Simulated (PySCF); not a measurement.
Isomers C₇H₈ClN:

A. 4-chloro-3-methylaniline
B. SMILES N#C/C=C(/C=C\CC)Cl
C. 3-chlorobenzylamine

Spectrum 1. 1H NMR (500 MHz, computed): δ 7.58 (m, 1H), 7.47 (m, 1H), 7.43 (s, 1H), 7.27 (d, 1H), 3.80 (s, 2H), 0.71 (br s, 2H). 13C{1H} NMR (computed): δ 155.3 (C), 146.8 (C), 136.2 (CH), 133.4 (CH), 132.6 (CH), 130.1 (CH), 54.1 (CH2).

Spectrum 2. 1H NMR (500 MHz, computed): δ 7.35 (d, 1H), 6.60 (s, 1H), 6.52 (d, 1H), 3.33 (br s, 2H), 2.35 (s, 3H). 13C{1H} NMR (computed): δ 150.8 (C), 143.2 (C), 136.0 (CH), 131.9 (C), 118.3 (CH), 115.1 (CH), 24.0 (CH3).

Spectrum 3. 1H NMR (500 MHz, computed): δ 6.21 (m, 1H), 6.19 (m, 1H), 5.21 (s, 1H), 2.32 (m, 2H), 1.19 (t, 3H). 13C{1H} NMR (computed): δ 164.0 (C), 153.0 (CH), 134.0 (CH), 120.0 (C), 105.1 (CH), 28.1 (CH2), 16.6 (CH3).

In vacuum, non-relativistic Hamiltonian, averaged over atoms made equivalent by symmetry, fast rotation or ring inversion, single conformer. PBE0/pcSseg-1 with gauge-including orbitals; geometry: GFN2-xTB; PySCF 2.14.

Referencing at the same level of theory: 1H (σref 31.72), 13C (σref 186.93) against TMS. Where no couplings were computed, multiplicities follow the n + 1 count of equivalent neighbours, and m marks all less simple cases (inequivalent or close neighbours, rings, F or P nearby). Shifts are as computed. Against solution values, carbons near 30 ppm lie about +3 ppm off and those near 130 ppm about +5 ppm; carbons on Cl a further +6 ppm (rms about the fit 2.1 ppm; single classes can miss by 10 ppm). Of 1328 compounds with measured shifts, 309 miss one by over three times the rms of a fit or turn the order of signals round; such compounds aren't used in these exercises. Signals without a measured value on file couldn't be tested in this way; 1H shifts scatter by 0.2 ppm about their fit, and single ones miss by 0.5 ppm. Carbons bonded to Cl come out too deshielded. OH and NH positions are gas-phase values without hydrogen bonding to other molecules.

Problem. Which spectrum belongs to which compound?

Solution. 1–C, 2–A, 3–B.

- Spectrum 1 (C): 7 13C signals; δC 136.2 is an aromatic CH; δC 133.4 is an aromatic CH.
- Spectrum 2 (A): 7 13C signals; δC 150.8 is an aromatic carbon bearing nitrogen; δC 136.0 is an aromatic CH.
- Spectrum 3 (B): 7 13C signals; δC 164.0 is a fully substituted alkene carbon; δC 153.0 is an alkene CH.

Run times: 3 timed runs behind this (PBE0/pcSseg-1 NMR shielding; inputs of 17 atoms) took 30 to 59 s of wall time each, on one thread of Arm Neoverse N1 or Arm Neoverse V2. The hosts were shared with other jobs.
